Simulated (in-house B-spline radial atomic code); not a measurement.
Inner levels of livermorium as electrons are removed. A shift is the extra binding of the orbital against the neutral atom ([Rn] 5f14 6d10 7s2 7p1/2(2) 7p3/2(2)). The density at the nucleus is averaged over the nuclear charge. Computed with a radial B-spline atomic code at the basis-set limit: Dirac-Hartree-Fock, jj configuration that fills j = l - 1/2 first, finite nuclei.

For ions that NIST doesn't list, the configuration is carried over from the isoelectronic series.

A number in brackets counts the electrons of a j subshell.

| ion | configuration | shift of 5f5/2 (eV) | shift of 5p1/2 (eV) | shift of 2p3/2 (eV) | radius of 5f5/2 (bohr) | radius of 5p1/2 (bohr) | radius of 2p3/2 (bohr) | Σ<r²> (bohr²) | change of density at nucleus (bohr⁻³) |
| --- | --- | --- | --- | --- | --- | --- | --- | --- | --- |
| Lv21+ | [Rn] 5f5/2(6) 5f7/2(3) | 444.34 | 463.26 | 485.87 | 0.58924 | 0.42617 | 0.042825 | 18.059 | 9239.7 |
| Lv22+ | [Rn] 5f5/2(6) 5f7/2(2) | 480.18 | 502.35 | 528.37 | 0.58372 | 0.42539 | 0.042826 | 17.389 | 11606.8 |
| Lv23+ | [Rn] 5f5/2(6) 5f7/2(1) | 516.59 | 542.05 | 571.78 | 0.57835 | 0.42458 | 0.042827 | 16.745 | 14043.4 |
| Lv24+ | [Rn] 5f5/2(6) | 553.55 | 582.37 | 616.1 | 0.57311 | 0.42374 | 0.042827 | 16.124 | 16549.6 |
| Lv25+ | [Rn] 5f5/2(5) | 590.64 | 622.52 | 662.2 | 0.56763 | 0.42269 | 0.042828 | 15.534 | 19241.4 |
| Lv26+ | [Rn] 5f5/2(4) | 628.26 | 663.23 | 709.2 | 0.5626 | 0.42162 | 0.042828 | 14.965 | 22004.4 |
| Lv27+ | [Xe] 4f14 5d10 5f5/2(6) 5f7/2(2) 6s2 6p1/2(1) | 626.77 | 654.27 | 695.84 | 0.57221 | 0.42471 | 0.042823 | 12.454 | 13806.5 |
| Lv28+ | [Xe] 4f14 5d10 5f5/2(6) 5f7/2(2) 6s2 | 659.06 | 687.65 | 734.25 | 0.56897 | 0.42448 | 0.042822 | 11.701 | 8527.7 |
| Lv29+ | [Xe] 4f14 5d10 5f5/2(6) 5f7/2(1) 6s2 | 697.95 | 730.02 | 781.45 | 0.56392 | 0.42358 | 0.042823 | 11.206 | 10916 |
| Lv30+ | [Xe] 4f14 5d10 5f5/2(6) 6s2 | 737.38 | 772.96 | 829.53 | 0.55899 | 0.42266 | 0.042823 | 10.727 | 13374.5 |
| Lv31+ | [Xe] 4f14 5d10 5f5/2(5) 6s2 | 776.9 | 815.66 | 879.39 | 0.55378 | 0.42153 | 0.042824 | 10.274 | 16050.9 |
| Lv32+ | [Xe] 4f14 5d10 5f5/2(4) 6s2 | 816.93 | 858.88 | 930.14 | 0.54902 | 0.42039 | 0.042824 | 9.8338 | 18797.1 |
| Lv33+ | [Xe] 4f14 5d10 5f5/2(3) 6s2 | 857.47 | 902.62 | 981.77 | 0.54437 | 0.41923 | 0.042825 | 9.4074 | 21612.9 |
| Lv34+ | [Xe] 4f14 5d10 5f5/2(2) 6s2 | 898.51 | 946.86 | 1034.28 | 0.53982 | 0.41805 | 0.042826 | 8.9937 | 24498.8 |
| Lv35+ | [Xe] 4f14 5d10 5f5/2(1) 6s2 | 940.06 | 991.62 | 1087.67 | 0.53537 | 0.41686 | 0.042826 | 8.5922 | 27456.1 |
| Lv36+ | [Xe] 4f14 5d10 5f5/2(1) 6s1 | 976.17 | 1029.52 | 1131.2 | 0.53279 | 0.41633 | 0.042825 | 7.9859 | -2659.3 |

Time and hardware: 17 timed runs behind this took 0.84 to 1.8 s of wall time each (median 1.1 s), on one thread (processor not recorded).
